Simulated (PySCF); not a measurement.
Molecule: `Fc1ccccc1F`, C6H4F2.

Geometry (Å), atoms numbered from 1 in this order:
```xyz
12

F     1.151    2.123    0.285
C     0.535    0.957    0.132
C    -0.846    0.892    0.024
C    -1.467   -0.347   -0.139
C    -0.703   -1.511   -0.192
C     0.686   -1.443   -0.082
C     1.300   -0.210    0.079
F     2.620   -0.119    0.182
H    -1.417    1.822    0.068
H    -2.554   -0.397   -0.224
H    -1.187   -2.482   -0.319
H     1.312   -2.336   -0.120
```

Geometry PBE0-D3(BJ)/def2-SVP throughout; GIAO in PySCF 2.14, gas phase, one conformer, non-relativistic; equivalent atoms averaged; basis pcSseg-1.

Q: How do the absolute shieldings σ depend on the functional? (ppm; last column core-seconds on shared hosts with different chips, so compare them loosely; the GGAs took longer than the global hybrids here, which isn't the general rule, and the cause wasn't traced)

A: 
```
functional                    kind  F1/F8  C2/C7  C4/C5  C3/C6  H9/H12  H10/H11  core-s
       LDA                     LDA  296.3   17.0   49.2   55.3   23.65    23.72      14
      BLYP                     GGA  296.2   15.6   48.4   54.5   24.41    24.47      22
      BP86                     GGA  296.9   21.6   53.6   59.5   24.21    24.27      17
     B3LYP           global hybrid  314.2   18.9   49.7   56.0   24.26    24.34      12
      PBE0           global hybrid  316.7   25.9   55.3   61.5   24.01    24.09      12
  mPW1PW91           global hybrid  317.1   25.0   54.3   60.5   24.08    24.15      11
 CAM-B3LYP  range-separated hybrid  325.2   19.6   49.7   56.1   24.07    24.18      15
   wB97X-D  range-separated hybrid  324.2   24.8   54.1   60.4   24.09    24.18      15
```

Q: Which nucleus moves most, in ppm?

A: F1/F8 (aryl fluorine): from 296.2 ppm with BLYP to 325.2 ppm with CAM-B3LYP. The smallest spread is 0.76 ppm, at H10/H11. Proton shifts span only some 12 ppm, so a few tenths of a ppm matter as much there as several ppm in carbon.
